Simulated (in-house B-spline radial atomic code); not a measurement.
Ionising Fr⁴⁺ with different functionals

Computed with an all-electron radial atomic-structure program (B-spline basis): scalar-relativistic (spin-free X2C) Hamiltonian, Fermi nucleus of rms radius 5.6951 fm, spin-polarised at highest spin, spherical fractional occupations for the functionals, and exact exchange of hybrids averaged over the configuration. The ionisation energy is the difference of two self-consistent energies, [Xe] 4f14 5d10 6s2 6p3 → [Xe] 4f14 5d10 6s2 6p2, without Breit or QED terms; ε is the level of the shell that loses the electron (its least bound occupied spin orbital). There is no spin-orbit coupling in this Hamiltonian.

```csv
method,rung,ΔSCF (eV),-ε(6p) (eV)
PBE0,global hybrid,54.12,50.19
B3LYP,global hybrid,54.00,49.72
TPSSh,global hybrid,54.04,49.30
BHandHLYP,global hybrid,53.99,51.42
r2SCAN0,global hybrid,54.48,50.60
B97-1,global hybrid,53.90,49.76
HSE06,range-separated hybrid,?,?
wB97X,range-separated hybrid,?,?
CAM-B3LYP,range-separated hybrid,54.00,51.46
LC-wPBE,range-separated hybrid,54.09,53.09
```

(1) What does HSE06 give?

(2) What does wB97X give?

(3) Among the functionals, which spreads more, the ΔSCF values or the orbital energies?

(4) How do they compare with the NIST value?

Results:

(1) ΔSCF 54.04 eV, and -ε(6p) = 49.70 eV.

(2) ΔSCF 53.65 eV, and -ε(6p) = 52.34 eV.

(3) The orbital energies: ΔSCF values span about 0.83 eV and the orbital energies 3.79 eV; here energy differences depend much less on the functional than eigenvalues do.

(4) NIST lists 50 eV ± 1.9 (tabulated theory, ground level to ground level). Errors run from +3.65 to +4.48 eV. The correlated functionals all miss on the same side by more than they spread, so the cause is common to them (spin-orbit coupling, Breit-QED terms, multiplet and fine-structure energies, or a listed next ion that isn't the cheapest removal here) and closeness doesn't rank the functionals.

Cost: 10 timed runs behind this needed 1.1 to 8 s of wall time each (median 1.4 s), on one thread (processor not recorded).
